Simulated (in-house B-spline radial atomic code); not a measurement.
Response and correlation along the 46-electron series, closed shell [Kr] 4d10; the second-order energy is extrapolated in partial waves. Computed with an all-electron radial atomic-structure program (B-spline basis): relativistic RPA and second-order many-body perturbation theory on Dirac-Hartree-Fock.

```tsv
ion	Z	dipole polarisability (bohr³)	quadrupole polarisability (bohr⁵)	ratio of RPA to uncoupled dipole	second order correlation energy (Eh)	C6 of two such ions (Eh bohr⁶)
Pa45+	91	0.024572	0.0022207	0.8603	-3.1461	0.0084627
U46+	92	0.02323	0.002018	0.86099	-3.1562	0.0077345
Np47+	93	0.02198	0.0018366	0.86168	-3.1661	0.0070795
Pu48+	94	0.020815	0.001674	0.86237	-3.1763	0.0064889
Am49+	95	0.019729	0.0015279	0.86307	-3.1865	0.0059559
Cm50+	96	0.018714	0.0013965	0.86377	-3.1966	0.0054739
Bk51+	97	0.017764	0.0012781	0.86446	-3.207	0.0050374
Cf52+	98	0.016876	0.0011713	0.86516	-3.2177	0.0046415
Es53+	99	0.016043	0.0010747	0.86585	-3.2283	0.0042819
Fm54+	100	0.015262	0.00098729	0.86654	-3.2391	0.0039548
Md55+	101	0.014529	0.00090808	0.86723	-3.25	0.0036569
No56+	102	0.01384	0.00083619	0.86791	-3.2611	0.0033853
Lr57+	103	0.013192	0.00077086	0.86859	-3.2724	0.0031373
Rf58+	104	0.012582	0.00071142	0.86927	-3.2839	0.0029106
Db59+	105	0.012008	0.00065727	0.86994	-3.2957	0.0027031
Sg60+	106	0.011466	0.00060789	0.8706	-3.3077	0.002513
```

Question: How fast does the dipole polarisability fall along the series?

Answer: From 0.02457 to 0.01147 bohr³; a fit of its logarithm against log Z from Z = 91 to 106 has slope -4.99.

Run times: 14 timed runs behind this took 6.8 to 31 s of wall time each (median 10 s), on one thread (processor not recorded).
